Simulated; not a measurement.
# Ligand exchange: CH2ClF + Si(CH3)3F → CH2F2 + Si(CH3)3Cl

Species: CH2ClF (chlorofluoromethane) `FCCl`, singlet; Si(CH3)3F (trimethylsilyl fluoride), singlet; CH2F2 (difluoromethane) `FCF`, singlet; Si(CH3)3Cl (chlorotrimethylsilane), singlet. The partners trade Cl for F: C–Cl and Si–F bonds give way to C–F and Si–Cl.

Shapes, held fixed at every level: PBE0-D4/def2-TZVP. Programs: an electronic-structure code. The zero-point and thermal change to 298 K, harmonic and unscaled (PBE0-D4/def2-TZVP), is +2.4 kJ/mol.

| level | kind | ΔH(298 K) (kJ/mol) | less CCSD(T)/CBS estimate | core time (sum over the molecules) |
| --- | --- | --- | --- | --- |
| HF/def2-SVP | Hartree–Fock | +3.4 | -31.3 | – |
| SPW92/def2-TZVPP | LDA | +29.4 | -5.3 | 15 s |
| PBE-D4/def2-TZVPP | GGA | +28.2 | -6.5 | 28 s |
| r2SCAN-D4/def2-TZVPP | meta-GGA | +31.0 | -3.7 | 51 s |
| r2SCAN0-D4/def2-TZVPP | global hybrid | +28.8 | -5.9 | 56 s |
| CCSD(T)/def2-TZVPP | coupled cluster or CI | +31.5 | -3.2 | 79 min |
| CCSD/def2-TZVPP | coupled cluster or CI | +31.8 | -2.9 | – |
| CCSD(T)/CBS estimate | coupled cluster or CI | +34.7 | 0.0 | 84 min |

The highest level, CCSD(T)/CBS estimate, gives ΔH(298 K) = +34.7 kJ/mol; the levels span +3.4 to +34.7. The column of differences is taken from that level and isn't an error. No measured value is set beside it here. The CBS estimate extrapolates MP2 from def2-TZVPP and def2-QZVPP and adds CCSD(T) − MP2 in the triple-zeta set, cores frozen. Core time is wall time times threads, on shared x86 and Arm servers, and rough.

Run times: 28 of the runs behind this (inputs of 5 to 14 atoms) needed 0.25 s to 16 min of wall time each (median 2.5 s), on 2 to 4 threads of various AMD EPYC and Arm Neoverse processors (where recorded). Among them: PBE-D4/def2-TZVPP single point (4 runs), 0.5 to 3.7 s each; CCSD(T)/def2-TZVPP single point (4 runs), 2.4 s to 16 min each. This isn't a like-for-like benchmark. Some hosts were shared, and the program was a development build.
